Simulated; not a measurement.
Total energies of `FB[CH2][GeH3]`.

Cartesian coordinates in Å:
```
F 1.284 -2.073 -0.303
B 0.884 -0.941 -0.876
C -0.506 -0.366 -0.553
Ge -0.327 0.919 0.941
H 1.679 -0.400 -1.596
H -1.225 -1.120 -0.222
H -0.922 0.216 -1.378
H 0.645 2.046 0.558
H -1.710 1.521 1.236
H 0.198 0.199 2.193
```

Total charge 0; spin multiplicity 1. Correlated methods include outer-core shells of Ge, which these sets cover unevenly. Scalar relativity is left out up to krypton. The geometry is a stationary point of PBE0-D4/def2-TZVP. It is one conformer, not always the lowest. Basis def2-TZVPP.

RPA on PBE orbitals: Hartree–Fock energy of these orbitals -2240.91650 Eh, correlation -1.28623 Eh (frozen core).

```tsv
functional	kind	energy without D4 (Eh)	D4 term (kJ/mol)
CAM-B3LYP	range-separated hybrid	-2243.58846	-14.0
ωB97X-V	range-separated hybrid GGA with VV10	-2243.29125	–
```

(1) Give the same for LDA (SPW92), PBE, revPBE, BLYP, r2SCAN, B97M-V, PBE0, B3LYP, r2SCANh, r2SCAN0, HSE06 (plane-wave form), BHLYP, LC-ωPBE, ωB97M-V, B2PLYP, PBE-QIDH. (Estimate.)

B3LYP takes the VWN-RPA correlation (the form of Gaussian; ORCA's B3LYP/G). HSE06 is the plane-wave form, built on full-range PBE exchange. The double hybrids freeze the cores in their second-order part.

## Answers

(1) The calculation gave: 
```
             functional                                       kind  energy without D4 (Eh)  D4 term (kJ/mol)
            LDA (SPW92)                                        LDA             -2239.03890                 –
                    PBE                                        GGA             -2243.00884             -16.4
                 revPBE                                        GGA             -2243.31077             -50.2
                   BLYP                                        GGA             -2243.53178             -36.3
                 r2SCAN                                   meta-GGA             -2243.43603              -4.0
                 B97M-V                         meta-GGA with VV10             -2243.12261                 –
                   PBE0         global hybrid, 25 % exact exchange             -2243.08323             -13.8
                  B3LYP                        global hybrid, 20 %             -2243.59022             -26.6
                r2SCANh                      meta-GGA hybrid, 10 %             -2243.42168              -4.2
                r2SCAN0                      meta-GGA hybrid, 25 %             -2243.40149              -4.7
HSE06 (plane-wave form)                            screened hybrid             -2243.07483             -12.9
                  BHLYP                        global hybrid, 50 %             -2243.43798             -20.4
                LC-ωPBE                long-range corrected hybrid             -2243.16159                 –
                ωB97M-V  range-separated hybrid meta-GGA with VV10             -2243.34252                 –
                 B2PLYP                              double hybrid             -2243.04210                 –
               PBE-QIDH                              double hybrid             -2242.73837                 –
```

LC-ωPBE has ω = 0.4 bohr⁻¹.

Wall times of runs on this molecule (10 atoms): LC-wPBE/def2-TZVPP single point, 3.4 s; PBE0-D4/def2-TZVPP single point, 3.7 s; wB97X-V/def2-TZVPP single point, 8 s; wB97M-V/def2-TZVPP single point, 12 s; PBE0-D4/def2-TZVP relaxation, 51 s; PBE0-D4/def2-TZVP vibrational analysis, 2.4 min. They ran on 4 threads of virtual AMD Turin. The hosts were shared, so the times are rough. The program was a development build.
